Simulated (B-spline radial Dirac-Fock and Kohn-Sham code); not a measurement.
The M5-N45N45 Auger spectrum of Ac⁴⁺

System: Ac⁴⁺ in the configuration 1s2 2s2 2p6 3s2 3p6 3d10 4s2 4p6 4d10 4f14 5s2 5p6 5d10 6s2 6p5.

Calculated with a radial B-spline solver, using relaxed Dirac-Fock hole states (ΔSCF) with Breit and QED corrections and a finite nucleus. The two-hole levels come from diagonalising the Coulomb interaction among the jj configurations; intensities are independent-particle Coulomb rates. Kinetic energies are from the vacuum level. Correlation energy is missing from these numbers. Open outer shells are spectators and are not coupled to the holes.

```
kinetic energy (eV)  J  leading jj holes (weight)  leading LS term (weight)  intensity (%)
             1765.5  0                N4N4 (0.99)                ¹S0 (0.51)            0.3
             1776.8  2                N4N4 (0.99)                ³F2 (0.60)            0.6
             1807.6  4                N4N5 (0.99)                ¹G4 (0.86)           21.6
             1808.4  1                N4N5 (1.00)                ³P1 (1.00)            6.3
             1810.4  2                N4N5 (0.99)                ³P2 (0.51)            9.8
             1814.8  3                N4N5 (1.00)                ³F3 (1.00)           10.3
             1836.0  0                N5N5 (0.99)                ³P0 (0.51)            5.5
             1845.1  2                N5N5 (1.00)                ¹D2 (0.49)           19.0
             1849.2  4                N5N5 (0.99)                ³F4 (0.86)           26.7
```

The strongest line, by its leading LS label ³F4, lies at 1849.2 eV. The mean weight of the leading component is 0.99 in jj and 0.70 in LS coupling, so jj labels describe these levels better.

Run: 98 s of CPU time on 1 thread of Neoverse-N1 (shared host), peak memory 0.65 GiB.
